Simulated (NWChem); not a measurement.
|  | SMILES | formula | geometry optimised at |
|---|---|---|---|
| A | [NH]=[V]([F])([F])[F] | VNHF3 | PBE0/def2-SVP |
| B | [OH][GeH2][Cl] | GeH3OCl | PBE0/def2-SVP |
| C | [NH3]->[Mg](<-[NH3])([F])[Cl] | MgN2H6ClF | PBE0/def2-SVP |
| D | [InH2][PH2] | InPH4 | PBE0/def2-SVP |

Rank by dipole moment, lowest first, as NWChem gives it at B3LYP/def2-TZVPP; def2 core potentials past Kr. Flexible species stand in one conformer each, which need not be the lowest.

D (0.67 D), B (1.61 D), A (2.33 D), C (7.13 D)
